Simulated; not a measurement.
Consider the redistribution: `C[Se][SiH](F)Cl` + `CC(=O)[O][GeH3]` → `C[Se]C(C)=O` + `F[SiH](Cl)[O][GeH3]`.

Computed with an electronic-structure code on PBE0-D4/def2-TZVP structures; ΔE is electronic, products minus reactants. CBS: MP2 limit from def2 TZ/QZ plus the TZ coupled-cluster correction, frozen cores. DFT in def2-TZVPP. B3LYP here is the variant with VWN-RPA as its local correlation; programs differ in this. For Ge, Se outer-core shells are correlated without core-valence functions, which leaves a few kJ/mol of doubt a bond. Scalar relativity is left out up to krypton. Each species was taken in one conformer, which may not be the lowest.

```csv
level,ΔE (kcal/mol),difference from CCSD(T)/CBS
PBE-D4,-5.5,2.4
r2SCAN-D4,-7.4,0.5
PBE0-D4,-4.9,3.0
B3LYP-D4,-8.3,-0.4
ωB97X-V,-5.6,2.3
ωB97M-V,-6.1,1.8
B2PLYP,-8.5,-0.6
PBE,-5.5,2.4
r2SCAN,-7.3,0.6
PBE0,-4.8,3.1
B3LYP,-8.2,-0.3
HF/def2-TZVPP,-7.1,0.8
MP2/def2-TZVPP,-8.8,-0.9
SCS-MP2/def2-TZVPP,-9.3,-1.4
CCSD/def2-TZVPP,-8.2,-0.3
CCSD(T)/def2-TZVPP,-8.2,-0.3
HF/def2-QZVPP,-7.8,0.1
MP2/def2-QZVPP,-8.9,-1.0
SCS-MP2/def2-QZVPP,-9.4,-1.5
HF/CBS(def2),-7.9,0.0
MP2/CBS(def2),-8.5,-0.6
CCSD/CBS(def2),-7.9,0.0
CCSD(T)/CBS,-7.9,0
```

Largest T1 diagnostic among the species: 0.014.

In def2-TZVPP, CCSD(T) changes the Hartree–Fock value by −1.1 kcal/mol (the triples alone add −0.0 kcal/mol) and MP2 changes it by −1.7 kcal/mol.

CCSD(T)/CBS has its own doubt, a few kJ/mol and more with outer-core shells, so smaller differences from it don't rank the levels.

Wall-clock times of runs on species here (9 to 11 atoms): PBE-D4/def2-TZVPP single point (4 runs), 2.4 to 4.8 s each; r2SCAN-D4/def2-TZVPP single point (4 runs), 5.5 to 10 s each; MP2/def2-QZVPP single point (4 runs), 22 to 44 s each; CCSD(T)/def2-TZVPP single point (4 runs), 3.6 to 7.1 min each. They ran on 4 threads of Arm Neoverse V1 or Arm Neoverse V2 (where recorded). Some hosts were shared with other jobs. The program was a development build.
